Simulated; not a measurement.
A set of 12 reactions (ligand exchange), with CCSD(T)/CBS values in kJ/mol:

```json
{"reaction": "`C[B](F)[AlH2]` + `C[NH][AlH2]` → `C[N]([AlH2])[AlH2]` + `CBF`", "ΔE": "-131.5"}
{"reaction": "`C[CH2][GaH][CH3]` + H–F → `[CH3][GaH][F]` + `CC`", "ΔE": "-121.0"}
{"reaction": "`[OH][GeH]([OH])[O][SiH3]` + `OB(O)Br` → `OB(Br)O[SiH3]` + `[OH][GeH]([OH])[OH]`", "ΔE": "9.3"}
{"reaction": "`[SH][SnH2][Cl]` + PH₃ → `[PH2][SnH2][SH]` + HCl", "ΔE": "54.6"}
{"reaction": "`BO[SiH](C)C` + `S[SiH2]Cl` → `C[SiH](C)S[SiH2]Cl` + `BO`", "ΔE": "18.2"}
{"reaction": "`[F][Sn][Br]` + HCl → `[F][Sn][Cl]` + HBr", "ΔE": "13.6"}
{"reaction": "`[SiH3]N1CSC1` + `CB1CN1` → `CB1CN1[SiH3]` + `C1NCS1`", "ΔE": "-28.8"}
{"reaction": "`F[B](F)[AlH2]` + HI → `FB(F)I` + `[AlH3]`", "ΔE": "-73.5"}
{"reaction": "`[GeH3][CH]1CO1` + `BNC` → `B[N](C)[GeH3]` + `C1CO1`", "ΔE": "-18.7"}
{"reaction": "`S[SiH2][GeH3]` + `NB(O)F` → `OB(F)[NH][GeH3]` + `[SiH3]S`", "ΔE": "4.1"}
{"reaction": "`[CH3][AlH][S]CF` + `OCS` → `[CH3][AlH][O]CS` + `FCS`", "ΔE": "-49.1"}
{"reaction": "`O[Si](F)(Cl)O[SiH3]` + HCl → `O[Si](Cl)(Cl)O[SiH3]` + H–F", "ΔE": "48.1"}
```

Calculated with an electronic-structure code (gas phase, PBE0-D4/def2-TZVP geometries, no zero-point term in ΔE). CBS: MP2 limit from def2 TZ/QZ plus the TZ coupled-cluster correction, frozen cores. This one scheme is used for every species. DFT in def2-TZVPP. B3LYP here is the variant with VWN-RPA as its local correlation; programs differ in this. def2 core potentials past Kr. For Br, Ga, Ge, I, Sn outer-core shells are correlated without core-valence functions, which leaves a few kJ/mol of doubt a bond. Scalar relativity is left out up to krypton. One conformer a species, not always the lowest. Close contacts that the SMILES don't draw, and that count in the energies: S···Al 2.56 Å in `[CH3][AlH][O]CS`.

Task: Give the mean, mean absolute and largest difference (level minus CCSD(T)/CBS, kJ/mol) for: PBE-D4, r2SCAN-D4, ωB97X-V, PBE, PBE0, B3LYP, HF/def2-TZVPP, MP2/def2-TZVPP, CCSD(T)/def2-TZVPP, HF/def2-QZVPP, MP2/def2-QZVPP, HF/CBS(def2), MP2/CBS(def2), CCSD/CBS(def2). (Estimate.)

Result: the program gave:
```json
{"level": "PBE-D4", "mean": "1.0", "mean absolute": "7.4", "largest": "16.6"}
{"level": "r2SCAN-D4", "mean": "-1.2", "mean absolute": "4.3", "largest": "-17.1"}
{"level": "ωB97X-V", "mean": "0.0", "mean absolute": "4.1", "largest": "-16.1"}
{"level": "PBE", "mean": "2.6", "mean absolute": "6.8", "largest": "19.6"}
{"level": "PBE0", "mean": "2.2", "mean absolute": "4.7", "largest": "14.8"}
{"level": "B3LYP", "mean": "2.6", "mean absolute": "7.2", "largest": "-25.5"}
{"level": "HF/def2-TZVPP", "mean": "1.6", "mean absolute": "12.9", "largest": "-35.9"}
{"level": "MP2/def2-TZVPP", "mean": "-4.3", "mean absolute": "4.6", "largest": "-12.3"}
{"level": "CCSD(T)/def2-TZVPP", "mean": "-0.9", "mean absolute": "2.8", "largest": "-5.4"}
{"level": "HF/def2-QZVPP", "mean": "1.6", "mean absolute": "13.5", "largest": "-37.9"}
{"level": "MP2/def2-QZVPP", "mean": "-3.8", "mean absolute": "3.9", "largest": "-12.2"}
{"level": "HF/CBS(def2)", "mean": "1.6", "mean absolute": "13.6", "largest": "-38.2"}
{"level": "MP2/CBS(def2)", "mean": "-3.4", "mean absolute": "4.1", "largest": "-12.5"}
{"level": "CCSD/CBS(def2)", "mean": "1.1", "mean absolute": "1.8", "largest": "5.5"}
```

The largest T1 diagnostic in the set is 0.016, for `[F][Sn][Cl]` (customary mark 0.02).

CCSD(T)/CBS is a level of theory with its own doubt, and the functionals carry their triple-zeta basis error, so these figures describe this set and don't rank the functionals.

Wall times of runs on species here (2 to 15 atoms): PBE-D4/def2-TZVPP single point (45 runs), 0.2 to 11 s each on 2 to 4 threads, plus one NVIDIA H100 GPU for 3 of the runs; r2SCAN-D4/def2-TZVPP single point (45 runs), 0.5 to 13 s each on 2 to 4 threads, plus one NVIDIA H100 GPU for 3 of the runs; wB97X-V/def2-TZVPP single point (45 runs), 0.4 to 46 s each on 2 to 4 threads, plus one NVIDIA H100 GPU for 3 of the runs; MP2/def2-QZVPP single point (35 runs), 2.7 to 52 s each on 2 to 4 threads, plus one NVIDIA H100 GPU for 6 of the runs; PBE0-D4/def2-TZVP relaxation (45 runs), 0.65 s to 3.6 min each on 2 to 4 threads, plus one NVIDIA H100 GPU for 6 of the runs; PBE0-D4/def2-TZVP vibrational analysis (35 runs), 1.2 s to 4.4 min each on 2 to 4 threads, plus one NVIDIA H100 GPU for 2 of the runs. They ran on various AMD EPYC, Arm Neoverse and Intel Xeon processors (where recorded). Some hosts and some GPUs were shared with other jobs. The program was a development build.
